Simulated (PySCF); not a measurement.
# AtF₂⁻: bending curve

All numbers come from PBE0 in PySCF with At def2-TZVPD with ECP60, F def2-TZVPD; scalar-relativistic core potentials, no spin–orbit coupling; density-fitted integrals.

Rigid scan from the singlet minimum (At–F 2.170 Å (×2); F–At–F 180.0°). Coordinate: the F–At–F angle, bonds fixed. Energies in kJ/mol from the minimum.

(1) Predict the curve at 80, 90, 100, 110, 120, 130, 140, 150, 160, 170, 180.

## Answers

(1) 
| bond angle (°) | E (kJ/mol) | dipole size (D, about the centre of mass) |
| --- | --- | --- |
| 80 | 410.1 | 2.94 |
| 90 | 349.8 | 3.02 |
| 100 | 289.1 | 3.06 |
| 110 | 229.6 | 3.01 |
| 120 | 173.8 | 2.84 |
| 130 | 123.5 | 2.57 |
| 140 | 80.3 | 2.19 |
| 150 | 45.7 | 1.72 |
| 160 | 20.5 | 1.18 |
| 170 | 5.2 | 0.60 |
| 180 | 0.0 | 0.00 |

Spin–orbit coupling, left out here, can matter for elements this heavy.

Timing: the PySCF run behind this (3 atoms in its input) needed 20 s on 4 threads (processor not recorded).
